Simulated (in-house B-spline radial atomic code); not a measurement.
Checks on a self-consistent run for Pu⁷⁺, [Xe] 4f14 5d9 5f3 6s2 6p4 7s1. Level of theory: Dirac-Hartree-Fock, average of configuration, Fermi nucleus of rms radius 5.8948 fm; calculated with a B-spline radial code for spherical atoms.

```
orbital       q       ε (Eh)     <1/r>         <r²>  small-component weight
  1s1/2       2  -4512.75257   127.249  0.000246465                 0.13384
  2s1/2       2   -860.13607   32.3381    0.0036151                  0.0317
  2p1/2       2   -829.23805   32.2689   0.00248427                0.031835
  2p3/2       4   -672.47505   23.3523   0.00364361                0.026694
  3s1/2       2   -224.83231    11.752    0.0233593                0.010936
  3p1/2       2   -210.78235     11.65    0.0209765                0.010885
  3p3/2       4   -174.09301   9.29912    0.0270347               0.0093903
  3d3/2       4   -152.06015   9.18164    0.0202903               0.0092443
  3d5/2       6   -144.76065   8.71661     0.021898               0.0088712
  4s1/2       2    -62.67523    5.0292     0.107739               0.0039797
  4p1/2       2    -56.24999   4.91783     0.107324                0.003879
  4p3/2       4    -46.45576   4.13661     0.133266               0.0033442
  4d3/2       4    -36.22130   3.94897     0.132345               0.0031161
  4d5/2       6    -34.41981   3.78647     0.140633               0.0029786
  5s1/2       2    -17.56515   2.23344     0.457563               0.0012837
  5p1/2       2    -14.90470   2.12341     0.494977               0.0011908
  5p3/2       4    -12.49938    1.8415     0.608904               0.0010101
  4f5/2       6    -20.93437   3.51975     0.132387               0.0026216
  4f7/2       8    -20.46249   3.45893     0.136372                0.002565
  5d3/2     3.6     -8.50378   1.64082     0.742952              0.00083452
  5d5/2     5.4     -8.13105   1.58063     0.788801              0.00079117
  5f5/2  1.2857     -3.91435   1.19221      1.33681              0.00047685
  5f7/2  1.7143     -3.86419    1.1733      1.37416              0.00046445
  6s1/2       2     -5.51128    1.0181      1.93684              0.00037501
  6p1/2  1.3333     -4.60649  0.941448      2.23975               0.0003309
  6p3/2  2.6667     -4.05861  0.831653      2.73414              0.00027616
  7s1/2       1     -2.44593  0.514027      7.12517              0.00012519
```

Electron-electron repulsion V_ee = 10205.3796 hartree.

Task: What total energy follows from the eigenvalues?

Result: The eigenvalues count the repulsion twice, so E = Σqε - V_ee = -19434.492 - 10205.380 = -29639.872 hartree; the run printed -29639.872.

Task: Does the Dirac virial theorem hold?

Result: For a point nucleus E = -2c²Σq·w, with w the small-component weight. Here Σq·w = 0.78833 and c = 137.0360, so the ratio E/(-2c²Σq·w) is 1.001075; the finite nucleus accounts for the departure from 1.

Task: What diamagnetic shielding (Lamb formula) and susceptibility (Langevin formula) do the radii give?

Result: σ = (α²/3)Σq<1/r> = 813.983/(3·137.036²) = 14449 ppm, and χ = -0.79199×10⁻⁶·Σq<r²> = -32.7×10⁻⁶ cm³/mol with Σq<r²> = 41.284 bohr². Both are non-relativistic formulas without the paramagnetism of open shells; for so heavy an element the full relativistic shielding is larger by tens of per cent and can be twice as large.

Time and hardware: the run behind this took 1.3 s on one thread (processor not recorded).
